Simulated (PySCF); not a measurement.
Constitutional and geometric isomers with formula C3H5N. Gas-phase values, no solvent. One relaxed conformer stands for each flexible species; it need not be the lowest. Strings in code marks are SMILES.

Computed with PySCF with B3LYP-D3(BJ)/def2-TZVP. All candidates: neutral, multiplicity 1. B3LYP has the VWN-RPA correlation part, as in Gaussian. Delta-SCF ions had no search for a lower state. Excitations are Tamm–Dancoff values on a coarser integration grid. The basis has no diffuse functions, so Rydberg states are missing or too high.

- vertical ionisation energy (Delta-SCF) = 11.81 eV
- T1 excitation (TDA) = 6.44 eV
- HOMO–LUMO gap = 9.26 eV

**Question.** Which member has these values?
A. `CCC#N`
B. `C#CCN`
C. `NC1=CC1`
D. `CC=C=N`

**Answer.** A, `CCC#N`. The others give `CC=C=N`: 8.80 eV, 4.01 eV, 5.99 eV; `C#CCN`: 9.55 eV, 5.36 eV, 7.37 eV; `NC1=CC1`: 8.10 eV, 4.36 eV, 6.30 eV
